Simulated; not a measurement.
Fractional charge and spin in the 6p shell of actinium: the spin-up occupation runs from 2 to 3 and the spin-down occupation from 2 to 3; the fullest corner is Ac+, [Hg] 7s2 6p(up 3, down 3). Calculated with a radial shooting solver on a logarithmic mesh with Libxc functionals: scalar-relativistic Kohn-Sham, r2SCAN, spin-polarised, spherical densities, finite nucleus; meta-GGA in the generalised Kohn-Sham scheme; Fermi nuclear charge, rms radius of each element as measured or else 0.836 A^(1/3) + 0.57 fm. Energy (eV) minus the two flat planes that join the four corners (they meet along the diagonal where the two added fractions sum to one electron); zero is where a piecewise linear energy would lie.

down \ up,2,2.25,2.5,2.75,3
2,0.000,-0.926,-1.232,-0.923,0.000
2.25,-0.926,-1.151,-0.767,0.223,-0.863
2.5,-1.232,-0.767,0.298,-0.720,-1.146
2.75,-0.923,0.223,-0.720,-1.078,-0.857
3,0.000,-0.863,-1.146,-0.857,0.000

Corners above the fullest one (they belong to Ac2+ and the next ion): (up 3, down 2) 32.255 eV, (up 2, down 3) 32.255 eV, (up 2, down 2) 75.226 eV. With half an added electron in each spin the energy lies 0.298 eV from the planes, and with half an added electron in spin up alone -1.232 eV. The planes are only a guide here: the flat-plane condition holds for ground states with one frontier orbital, while this shell lies below other occupied shells, so the corners above the fullest one are inner-hole states and not the ground states of those ions.

Timing: 15 timed runs behind this took 0.29 to 0.31 s of wall time each (median 0.29 s), on one thread (processor not recorded).
